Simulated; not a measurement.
Polarisability of the protactinium ion Pa2+, [Rn] 5f2 6d1, at imaginary frequency. Calculated with a radial shooting solver on a logarithmic mesh with Libxc functionals: scalar-relativistic Kohn-Sham, LDA (Slater exchange, Perdew-Wang correlation), spin-polarised, spherical densities, finite nucleus; open shells are filled with parallel spins first (spin-orbit coupling, left out, can overturn this in heavy ions); Fermi nuclear charge, rms radius 5.6995 fm. Response by self-consistent Sternheimer equations with the Hartree and adiabatic LDA kernel, the relativistic mass of each level held fixed and spin-orbit coupling left out.

w (hartree),alpha1(iw) (bohr^3)
0.00266,23.57
0.0143,23.31
0.0360,22.27
0.0697,20.55
0.118,18.40
0.186,16.01
0.280,13.63
0.413,11.32
0.605,8.989
0.892,6.620
1.35,4.379
2.12,2.541
3.59,1.254
6.94,0.4727
17.5,0.1081

Static values: alpha1 = 23.58 bohr^3 (3.495 angstrom^3; uncoupled 38.61). C6 = 172.5, triple-dipole C9 = 2373 atomic units. One-pole (London) frequency 4 C6 / (3 alpha1^2) = 0.413 hartree, against 0.538 for minus the highest occupied eigenvalue.

Time and hardware: the run behind this took 9.1 s on one thread (processor not recorded).
